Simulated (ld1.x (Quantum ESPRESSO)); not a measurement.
## Co: PAW pseudisation with PBE, scalar-relativistic reference atom.

Input for ld1.x (Quantum ESPRESSO) 7.5:

```
&input
   title='Co', zed=27., rel=1, dft='PBE', iswitch=3,
   config='[Ar] 3d7 4s1 4p1 4f-2',
   nld=4, rlderiv=2.20, eminld=-10.0, emaxld=5.0, deld=0.04
 /
 &inputp
   pseudotype=3, lpaw=.true., tm=.true., lloc=-1, rcloc=1.25,
   nlcc=.true.,
   which_augfun='BESSEL', rmatch_augfun=0.80,
   file_pseudopw='Co.UPF', file_wfcaegen='ae.wfc', file_wfcncgen='nc.wfc', file_beta='beta', file_chi='chi', file_wfcusgen='us.wfc'
 /
7
3S  1  0   2.00   0.00  1.05  1.30  0.0
4S  2  0   1.00   0.00  1.05  1.30  0.0
3P  2  1   6.00   0.00  1.10  1.35  0.0
4P  3  1   1.00   0.00  1.10  1.35  0.0
3D  3  2   7.00   0.00  1.55  1.70  0.0
3D  3  2   0.00  -0.40  1.55  1.70  0.0
4F  4  3  -2.00   0.25  1.75  2.00  0.0
 &test
   configts(1)='3s2 3p6 3d7 4s1 4p1'
 /
```

Command:

```bash
ld1.x < Co.in > Co.out
```

Resulting log (shortened: banner, matrices, multipoles, cross overlaps and the repeated all-electron block are left out):

```
Program LD1 v.7.5

     !!!!!!!!!!!!!!!!!!! WARNING !!!!!!!!!!!!!!!!!!!!!!!
     Message from routine ld1_readin:
     US requires at least two energies per channel 4F
     !!!!!!!!!!!!!!!!!!!!!!!!!!!!!!!!!!!!!!!!!!!!!!!!!!!
     --------------------------- All-electron run ----------------------------

     Co
     scalar relativistic calculation

     atomic number is 27.00
     dft =PBE   lsd =0 sic =0 latt =0  beta=0.20 tr2=1.0E-14
     Exchange-correlation= PBE
                           (   1   4   3   4   0   0   0)
     mesh =1193 r(mesh) =  99.89935 a.u. xmin = -7.00 dx = 0.01250
     1 Ry =  13.60569312 eV, c = 137.03599908

     n l     nl                  e(Ry)          e(Ha)          e(eV)
     1 0     1S 1( 2.00)      -558.2199      -279.1100     -7594.9688
     2 0     2S 1( 2.00)       -66.2053       -33.1027      -900.7695
     2 1     2P 1( 6.00)       -56.7199       -28.3600      -771.7137
     3 0     3S 1( 2.00)        -7.6633        -3.8317      -104.2649
     3 1     3P 1( 6.00)        -4.9613        -2.4807       -67.5022
     3 2     3D 1( 7.00)        -0.7359        -0.3680       -10.0128
     4 0     4S 1( 1.00)        -0.4867        -0.2434        -6.6223
     4 1     4P 1( 1.00)        -0.1558        -0.0779        -2.1191

     final scf error:  1.4E-15 reached in  29 iterations

     Etot =   -2785.975082 Ry,   -1392.987541 Ha,  -37905.122020 eV

     Ekin =    2821.947597 Ry,    1410.973799 Ha,   38394.553017 eV
     Encl =   -6670.647938 Ry,   -3335.323969 Ha,  -90758.788783 eV
     Eh   =    1181.238275 Ry,     590.619137 Ha,   16071.565474 eV
     Exc  =    -118.513016 Ry,     -59.256508 Ha,   -1612.451728 eV

     normalization and overlap integrals

     s(1S/1S) =  1.000000  <r> =   0.0562  <r2> =    0.0042  r(max) =   0.0366
     s(2S/2S) =  1.000000  <r> =   0.2555  <r2> =    0.0770  r(max) =   0.2131
     s(2P/2P) =  1.000000  <r> =   0.2250  <r2> =    0.0622  r(max) =   0.1723
     s(3S/3S) =  1.000000  <r> =   0.7738  <r2> =    0.6916  r(max) =   0.6648
     s(3P/3P) =  1.000000  <r> =   0.8162  <r2> =    0.7864  r(max) =   0.6816
     s(3D/3D) =  1.000000  <r> =   1.0585  <r2> =    1.5055  r(max) =   0.6648
     s(4S/4S) =  1.000000  <r> =   2.8088  <r2> =    9.1805  r(max) =   2.2629
     s(4P/4P) =  1.000000  <r> =   4.0803  <r2> =   19.9835  r(max) =   3.0931

     ------------------------ End of All-electron run ------------------------

     --------------------- Generating PAW atomic setup --------------------

      Generating local potential from pseudized AE potential:
      Matching radius rcloc =   1.2500

      Local pseudo, rcloc= 1.258 Estimated cut-off energy=    15.65 Ry

      Computing core charge for nlcc:

       r > 0.37 : true rho core
       r < 0.37 : rho core = a sin(br)/r    a=  55.30  b=   7.11

      Integrated core pseudo-charge :   3.91
      Wfc-us  3S rcutus= 1.289  Estimated cut-off energy=    32.60 Ry
      Wfc-us  4S rcutus= 1.289  Estimated cut-off energy=    66.61 Ry
      Wfc-us  3P rcutus= 1.355  Estimated cut-off energy=    45.90 Ry
      Wfc-us  4P rcutus= 1.355  Estimated cut-off energy=    85.91 Ry
      Wfc-us  3D rcutus= 1.698  Estimated cut-off energy=    40.66 Ry
      Wfc-us  3D rcutus= 1.698  Estimated cut-off energy=    45.53 Ry
      Wfc-us  4F rcutus= 2.022  Estimated cut-off energy=    33.99 Ry

     Required augmentation: BESSEL   radius:    0.800000
     Suggested rho cutoff for augmentation: 240.45 Ry

     Estimated PAW energy = -375.797141 Ryd

     ------------------- End of pseudopotential generation -------------------

     Computing logarithmic derivative in   2.19336
     Computing logarithmic derivative in   2.19336
     Computing the partial wave expansion
     R is outside the sphere for l=    0 j= 0.00
     R is outside the sphere for l=    0 j= 0.00
     R is outside the sphere for l=    1 j= 0.00
     R is outside the sphere for l=    1 j= 0.00
     R is outside the sphere for l=    2 j= 0.00
     R is outside the sphere for l=    2 j= 0.00
     R is outside the sphere for l=    3 j= 0.00

     ---------------------- Testing the pseudopotential ----------------------

     Co
     scalar relativistic calculation

     atomic number is 27.00   valence charge is 17.00
     dft = SLA  PW   PBX  PBC   lsd =0 sic =0 latt =0  beta=0.20 tr2=1.0E-14
     mesh =1193 r(mesh) =  99.89935 xmin = -7.00 dx = 0.01250

     n l     nl             e AE (Ry)        e PS (Ry)    De AE-PS (Ry)
     1 0     3S   1( 2.00)       -7.66333       -7.66330       -0.00003
     2 1     3P   1( 6.00)       -4.96132       -4.96129       -0.00003
     3 2     3D   1( 7.00)       -0.73593       -0.73590       -0.00003
     2 0     4S   1( 1.00)       -0.48673       -0.48673       -0.00000
     3 1     4P   1( 1.00)       -0.15575       -0.15575       -0.00000

     eps = 6.2E-15  iter =  6

     Etot =   -2785.975082 Ry,   -1392.987541 Ha,  -37905.122020 eV
     Etotps =  -375.797046 Ry,    -187.898523 Ha,   -5112.979283 eV

     Ekin =     327.212667 Ry,     163.606333 Ha,    4451.955132 eV
     Encl =    -833.446851 Ry,    -416.723425 Ha,  -11339.622083 eV
     Ehrt =     248.950281 Ry,     124.475141 Ha,    3387.141126 eV
     Ecxc =    -118.513143 Ry,     -59.256572 Ha,   -1612.453458 eV
     (Ecc =     -14.526078 Ry,      -7.263039 Ha,    -197.637355 eV)

     ---------------------- End of pseudopotential test ----------------------
```

The ghost test of this file was not conclusive. Its overlap operator is not positive definite in a basis up to 400 Ry (lowest eigenvalue f -0.99), so the file is unfit for use: the generalised eigenproblem breaks down once the basis is large enough, and its test numbers describe a broken file.

Generation and configuration tests took about 2 s on one core of a shared server CPU.

Transferability test of the new file with ld1.x, input:

```
&input
   title='Co', zed=27., rel=1, dft='PBE', iswitch=2,
   config='[Ar] 3d7 4s1 4p1 4f-2'
 /
 &test
   file_pseudo='Co.UPF', nconf=8,
   configts(1)='3s2 3p6 3d7 4s1 4p1',
   configts(2)='3s2 3p6 3d7 4s2 4p0',
   configts(3)='3s2 3p6 3d7 4s1 4p0',
   configts(4)='3s2 3p6 3d7 4s0 4p0',
   configts(5)='3s2 3p5 3d7 4s2 4p0',
   configts(6)='3s2 3p6 3d7 4s1.5 4p0',
   configts(7)='3s1 3p6 3d7 4s2 4p0',
   configts(8)='3s2 3p6 3d6 4s0 4p0'
 /
```

```bash
ld1.x < Co.test.in > Co.test.out
```

Pseudopotential blocks of its output, shortened (energy terms left out):

```
     ---------------------- Testing the pseudopotential ----------------------

     n l     nl             e AE (Ry)        e PS (Ry)    De AE-PS (Ry)
     1 0     3S   1( 2.00)       -7.66333       -7.66330       -0.00003
     2 1     3P   1( 6.00)       -4.96132       -4.96129       -0.00003
     3 2     3D   1( 7.00)       -0.73593       -0.73590       -0.00003
     2 0     4S   1( 1.00)       -0.48673       -0.48673       -0.00000
     3 1     4P   1( 1.00)       -0.15575       -0.15575       -0.00000

     eps = 6.2E-15  iter =  6

     Etot =   -2785.975082 Ry,   -1392.987541 Ha,  -37905.122020 eV
     Etotps =  -375.797046 Ry,    -187.898523 Ha,   -5112.979283 eV

     ---------------------- End of pseudopotential test ----------------------

          ---------------------- Testing the pseudopotential ----------------------

     n l     nl             e AE (Ry)        e PS (Ry)    De AE-PS (Ry)
     1 0     3S   1( 2.00)       -7.52658       -7.52671        0.00013
     2 1     3P   1( 6.00)       -4.82419       -4.82426        0.00007
     3 2     3D   1( 7.00)       -0.60298       -0.60299        0.00001
     2 0     4S   1( 2.00)       -0.40202       -0.40201       -0.00001
     3 1     4P   1( 0.00)       -0.09383       -0.09383       -0.00000

     eps = 5.3E-16  iter = 13

     Etot =   -2786.294851 Ry,   -1393.147426 Ha,  -37909.472698 eV
     Etotps =  -376.116841 Ry,    -188.058421 Ha,   -5117.330318 eV
     dEtot_ae =      -0.319769 Ry
     dEtot_ps =      -0.319795 Ry,   Delta E=       0.000026 Ry

     ---------------------- End of pseudopotential test ----------------------

          ---------------------- Testing the pseudopotential ----------------------

     n l     nl             e AE (Ry)        e PS (Ry)    De AE-PS (Ry)
     1 0     3S   1( 2.00)       -8.17488       -8.17468       -0.00020
     2 1     3P   1( 6.00)       -5.47350       -5.47341       -0.00009
     3 2     3D   1( 7.00)       -1.24646       -1.24654        0.00008
     2 0     4S   1( 1.00)       -0.93803       -0.93799       -0.00005
     3 1     4P   1( 0.00)       -0.54886       -0.54881       -0.00005

     eps = 1.6E-15  iter = 10

     Etot =   -2785.631149 Ry,   -1392.815574 Ha,  -37900.442564 eV
     Etotps =  -375.453097 Ry,    -187.726548 Ha,   -5108.299617 eV
     dEtot_ae =       0.343934 Ry
     dEtot_ps =       0.343949 Ry,   Delta E=      -0.000015 Ry

     ---------------------- End of pseudopotential test ----------------------

          ---------------------- Testing the pseudopotential ----------------------

     n l     nl             e AE (Ry)        e PS (Ry)    De AE-PS (Ry)
     1 0     3S   1( 2.00)       -8.92863       -8.92804       -0.00059
     2 1     3P   1( 6.00)       -6.22769       -6.22742       -0.00028
     3 2     3D   1( 7.00)       -1.98916       -1.98932        0.00016
     2 0     4S   1( 0.00)       -1.53869       -1.53858       -0.00011
     3 1     4P   1( 0.00)       -1.07841       -1.07823       -0.00018

     eps = 8.4E-15  iter = 11

     Etot =   -2784.397424 Ry,   -1392.198712 Ha,  -37883.656885 eV
     Etotps =  -374.219333 Ry,    -187.109667 Ha,   -5091.513412 eV
     dEtot_ae =       1.577658 Ry
     dEtot_ps =       1.577712 Ry,   Delta E=      -0.000054 Ry

     ---------------------- End of pseudopotential test ----------------------

          ---------------------- Testing the pseudopotential ----------------------

     n l     nl             e AE (Ry)        e PS (Ry)    De AE-PS (Ry)
     1 0     3S   1( 2.00)       -8.74905       -8.75258        0.00353
     2 1     3P   1( 5.00)       -6.03170       -6.03495        0.00326
     3 2     3D   1( 7.00)       -1.73413       -1.73602        0.00189
     2 0     4S   1( 2.00)       -1.07563       -1.07554       -0.00009
     3 1     4P   1( 0.00)       -0.63820       -0.63847        0.00027

     eps = 3.3E-15  iter = 12

     Etot =   -2780.891001 Ry,   -1390.445501 Ha,  -37835.949570 eV
     Etotps =  -370.709846 Ry,    -185.354923 Ha,   -5043.764399 eV
     dEtot_ae =       5.084081 Ry
     dEtot_ps =       5.087200 Ry,   Delta E=      -0.003119 Ry

     ---------------------- End of pseudopotential test ----------------------

          ---------------------- Testing the pseudopotential ----------------------

     n l     nl             e AE (Ry)        e PS (Ry)    De AE-PS (Ry)
     1 0     3S   1( 2.00)       -7.83604       -7.83602       -0.00002
     2 1     3P   1( 6.00)       -5.13418       -5.13418       -0.00000
     3 2     3D   1( 7.00)       -0.91071       -0.91076        0.00004
     2 0     4S   1( 1.50)       -0.66067       -0.66064       -0.00002
     3 1     4P   1( 0.00)       -0.30907       -0.30905       -0.00002

     eps = 9.8E-17  iter = 11

     Etot =   -2786.030079 Ry,   -1393.015039 Ha,  -37905.870282 eV
     Etotps =  -375.852050 Ry,    -187.926025 Ha,   -5113.727652 eV
     dEtot_ae =      -0.054996 Ry
     dEtot_ps =      -0.055004 Ry,   Delta E=       0.000008 Ry

     ---------------------- End of pseudopotential test ----------------------

          ---------------------- Testing the pseudopotential ----------------------

     n l     nl             e AE (Ry)        e PS (Ry)    De AE-PS (Ry)
     1 0     3S   1( 1.00)       -8.76660       -8.77057        0.00397
     2 1     3P   1( 6.00)       -6.04828       -6.05207        0.00379
     3 2     3D   1( 7.00)       -1.74990       -1.75285        0.00295
     2 0     4S   1( 2.00)       -1.07571       -1.07552       -0.00019
     3 1     4P   1( 0.00)       -0.63798       -0.63799        0.00001

     eps = 9.2E-15  iter = 16

     Etot =   -2778.173056 Ry,   -1389.086528 Ha,  -37798.970037 eV
     Etotps =  -367.991765 Ry,    -183.995882 Ha,   -5006.783023 eV
     dEtot_ae =       7.802027 Ry
     dEtot_ps =       7.805281 Ry,   Delta E=      -0.003254 Ry

     ---------------------- End of pseudopotential test ----------------------

          ---------------------- Testing the pseudopotential ----------------------

     n l     nl             e AE (Ry)        e PS (Ry)    De AE-PS (Ry)
     1 0     3S   1( 2.00)      -10.34477      -10.34702        0.00226
     2 1     3P   1( 6.00)       -7.62638       -7.62809        0.00170
     3 2     3D   1( 6.00)       -3.31966       -3.32011        0.00045
     2 0     4S   1( 0.00)       -2.38146       -2.38176        0.00030
     3 1     4P   1( 0.00)       -1.82341       -1.82600        0.00259

     eps = 4.5E-15  iter =  9

     Etot =   -2781.761040 Ry,   -1390.880520 Ha,  -37847.787048 eV
     Etotps =  -371.582540 Ry,    -185.791270 Ha,   -5055.638005 eV
     dEtot_ae =       4.214043 Ry
     dEtot_ps =       4.214506 Ry,   Delta E=      -0.000463 Ry

     ---------------------- End of pseudopotential test ----------------------
```
